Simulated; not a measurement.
Reaction (redistribution): `C[N](C)[Ga]([Cl])[Cl]` + `BSC` → `C[S][Ga]([Cl])[Cl]` + `BN(C)C`

Program: an electronic-structure code. Geometries: PBE0-D4/def2-TZVP. ΔE: electronic, gas phase. CCSD(T)/CBS adds triple-zeta CCSD(T) − MP2 to the extrapolated MP2 energy (def2 sets, frozen cores). Functionals use def2-TZVPP. B3LYP here is the variant with VWN-RPA as its local correlation; programs differ in this. For Ga outer-core shells are correlated without core-valence functions, which leaves a few kJ/mol of doubt a bond. Scalar relativity is left out up to krypton. One conformer a species, not always the lowest.

| level | ΔE (kcal/mol) |
| --- | --- |
| LDA (SPW92) | -23.2 |
| PBE-D4 | -23.2 |
| B3LYP-D4 | -24.1 |
| PBE0 | -23.9 |
| BHLYP | -24.8 |
| CAM-B3LYP | -24.1 |
| CCSD(T)/def2-SVP | -22.2 |
| HF/CBS(def2) | -25.0 |

(1) What does CCSD(T)/CBS give? (An estimate is asked.)

Largest T1 diagnostic among the species: 0.014.

Answers

(1) The program gave: -22.6 kcal/mol. The listed levels differ from it by -0.6, -0.6, -1.5, -1.3, -2.2, -1.5, 0.4, -2.4 kcal/mol.

In def2-TZVPP, CCSD(T) changes the Hartree–Fock value by +3.0 kcal/mol (the triples alone add +0.3 kcal/mol) and MP2 changes it by +3.2 kcal/mol. Leaving LDA and LC-ωPBE aside and taking each functional with its dispersion term where it has one, the values, not all of them listed here, spread over 1.9 kcal/mol, from BHLYP-D4 to revPBE-D4. From BLYP to BHLYP (50 % exact exchange), in def2-TZVPP and without D4, ΔE moves by −0.8 kcal/mol.

CCSD(T)/CBS has its own doubt, a few kJ/mol and more with outer-core shells, so smaller differences from it don't rank the levels.

Wall-clock times of runs on species here (8 to 12 atoms): revPBE-D4/def2-TZVPP single point (4 runs), 1.2 to 4.9 s each; PBE0-D4/def2-TZVPP single point (4 runs), 1.7 to 6 s each; CCSD(T)/def2-SVP single point (4 runs), 1.1 to 8.5 s each; PBE0-D4/def2-TZVP vibrational analysis (4 runs), 47 s to 5 min each. They ran on 2 to 4 threads of AMD EPYC 9R45 or Arm Neoverse V1 (where recorded). Some hosts were shared, and the program was a development build.
